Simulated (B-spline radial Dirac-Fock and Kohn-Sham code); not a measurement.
## EELS cross sections of the Bi M1 (3s) edge

System: neutral bismuth in the configuration [Xe] 4f14 5d10 6s2 6p3. Method: the first Born approximation with generalised oscillator strengths from a Dirac-Hartree-Slater potential (longitudinal and transverse terms; continuum final states only, so no white lines or fine structure). Computed with a radial atomic solver. The edge is taken at 3999.0 eV (tabulated value).

Edge shape dσ/dE in barn per eV:

```tsv
E − edge (eV)	60 kV, 10 mrad	100 kV, 20 mrad	120 kV, 50 mrad
1	0.00382	0.0211	0.0644
3	0.00388	0.0214	0.0667
6	0.00395	0.0217	0.0689
10	0.00400	0.0219	0.0705
15	0.00404	0.0222	0.0720
20	0.00407	0.0223	0.0728
30	0.00407	0.0223	0.0729
40	0.00403	0.0221	0.0725
50	0.00397	0.0219	0.0718
65	0.00389	0.0215	0.0707
80	0.00384	0.0212	0.0699
100	0.00377	0.0208	0.0690
125	0.00367	0.0204	0.0677
150	0.00358	0.0199	0.0663
200	0.00340	0.0190	0.0639
250	0.00323	0.0182	0.0615
300	0.00308	0.0173	0.0592
```

For the first setting the maximum lies 20 eV above the edge. The intensity 300 eV above the edge is 76 % of the maximum.
